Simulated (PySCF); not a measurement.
CH3Cl2Si, charge +1, singlet, at a GFN2-xTB geometry (a state made from the parent by changing its charge), with bond 6-1 at 1.6 times its length. Base run: PySCF with M062X/STO-3G.

Here is a job for PySCF.
```python
from pyscf import gto, scf, dft

mol = gto.Mole()
mol.atom = '''
    C    -2.08200778   -0.48866782    0.01871865
    Si   -0.25403364   -0.06381636    0.00098180
    Cl    1.08435686   -1.48028020   -0.01201696
    Cl    0.29715166    1.80615433   -0.00016767
    H    -2.54526617   -0.21905203    0.97103995
    H    -2.36855343   -2.19327126   -0.23293450
    H    -2.63076215    0.05867264   -0.75139352
'''
mol.basis = 'sto-3g'
mol.charge = 1
mol.verbose = 4
mol.build()

mf = dft.RKS(mol)
mf.xc = 'm062x'
mf.kernel()
```

Each row names what was changed in the base input (with any setting that the change needs).

```json
[
 {"change": "base", "ΔE vs base (µEh)": "0.0", "SCF cycles": "8", "outcome": "converged"},
 {"change": "diis = off; damp = 0.6 (with mf.diis_start_cycle = 200; with mf.max_cycle = 150)", "ΔE vs base (µEh)": "0.0", "SCF cycles": "21", "outcome": "converged"},
 {"change": "damp = 0.5; diis_start_cycle = 5", "ΔE vs base (µEh)": "0.0", "SCF cycles": "10", "outcome": "converged"},
 {"change": "conv_tol = 1e-7", "ΔE vs base (µEh)": "0.0", "SCF cycles": "7", "outcome": "converged"},
 {"change": "solver = newton; init_guess = 1e", "ΔE vs base (µEh)": "0.0", "SCF cycles": "-", "outcome": "converged"},
 {"change": "init_guess = huckel", "ΔE vs base (µEh)": "0.0", "SCF cycles": "11", "outcome": "converged"},
 {"change": "solver = newton", "ΔE vs base (µEh)": "0.0", "SCF cycles": "-", "outcome": "converged"},
 {"change": "conv_tol = 1e-11", "ΔE vs base (µEh)": "0.0", "SCF cycles": "10", "outcome": "converged"},
 {"change": "init_guess = 1e", "ΔE vs base (µEh)": "0.0", "SCF cycles": "19", "outcome": "converged"},
 {"change": "level_shift = 1.0 (with mf.max_cycle = 100)", "ΔE vs base (µEh)": "0.0", "SCF cycles": "27", "outcome": "converged"},
 {"change": "init_guess = vsap", "ΔE vs base (µEh)": "0.0", "SCF cycles": "10", "outcome": "converged"},
 {"change": "diis_space = 20", "ΔE vs base (µEh)": "0.0", "SCF cycles": "8", "outcome": "converged"},
 {"change": "diis = off (with mf.max_cycle = 100)", "ΔE vs base (µEh)": "-", "SCF cycles": "100", "outcome": "not converged"}
]
```
